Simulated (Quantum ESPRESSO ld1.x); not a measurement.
Fr3+, configuration [Hg] 6p4 (the NIST ground configuration). All-electron calculation, scalar-relativistic Kohn-Sham, LDA (Slater exchange, Perdew-Wang correlation), spin-polarised, spherical densities, point nucleus; open shells are filled with parallel spins first. Program: ld1.x of Quantum ESPRESSO 7.5.

Normalised radial functions P(r) = r R(r), r in bohr:

```
   r/bohr * 5p down (the largest magnitude, 1.29, reaches the edge; | marks zero)
0.0009029                             *
 0.001214                             *
 0.001632                             *
 0.002194                             *
  0.00295                             *
 0.003966                             |*
 0.005333                             |*
  0.00717                             | *
 0.009639                             |  *
  0.01296                             |   *
  0.01742                             |     *
  0.02343                             |      *
  0.03175                             |       *
  0.04269                             |     *
  0.05739                             | *
  0.07716                         *   |
   0.1037                   *         |
   0.1395                    *        |
   0.1875                             |*
   0.2521                             |            *
   0.3389                             |             *
   0.4557                           * |
   0.6127        *                    |
   0.8237  *                          |
    1.116           *                 |
    1.501                      *      |
    2.018                           * |
    2.713                             *
    3.648                             *
    4.904                             *
    6.594                             *
```

5p down: eigenvalue -171.43 eV, 3 radial nodes at r = 0.0642, 0.184, 0.442 bohr, <r> = 0.846 bohr, 90 % of the charge inside 1.21 bohr.

Run time: the calculation behind this took 0.94 s (wall time) on one thread (processor not recorded).
